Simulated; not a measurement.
The same ligand exchange along the group F, Cl, Br.

Isolated molecules relaxed with PBE0-D4/def2-TZVP; ΔE leaves out vibrations. CCSD(T)/CBS adds triple-zeta CCSD(T) − MP2 to the extrapolated MP2 energy (def2 sets, frozen cores). This one scheme is used for every species. DFT in def2-TZVPP. For Br, Ge outer-core shells are correlated without core-valence functions, which leaves a few kJ/mol of doubt a bond. Scalar relativity is left out up to krypton. Each species was taken in one conformer, which may not be the lowest.

| reaction | r2SCAN-D4 (kJ/mol) | HF/CBS(def2) (kJ/mol) | PBE0-D4 (kJ/mol) | CCSD/CBS(def2) (kJ/mol) |
| --- | --- | --- | --- | --- |
| `FC[CH2][GeH3]` + H–F → `[F][GeH3]` + `CCF` | -80 | -107 | -70 | -69 |
| `ClC[CH2][GeH3]` + HCl → `[Cl][GeH3]` + `CCCl` | -96 | -120 | -93 | -89 |
| `[GeH3][CH2]CBr` + HBr → `[GeH3][Br]` + `CCBr` | -100 | -122 | -100 | -96 |

(1) Give the CCSD(T)/CBS values in the same order. (Best estimate.)

Largest T1 diagnostic: 0.012, for `[F][GeH3]`.

Answers

(1) The calculation gave: -66, -86, -93 kJ/mol.

Wall times of runs on species here (2 to 11 atoms): PBE0-D4/def2-TZVPP single point (12 runs), 0.15 to 7 s each; PBE0-D4/def2-TZVP vibrational analysis (11 runs), 1.2 s to 2.3 min each. They ran on 2 to 4 threads of various AMD EPYC and Arm Neoverse processors (where recorded). Some hosts were shared, so the times are rough. The program was a development build.
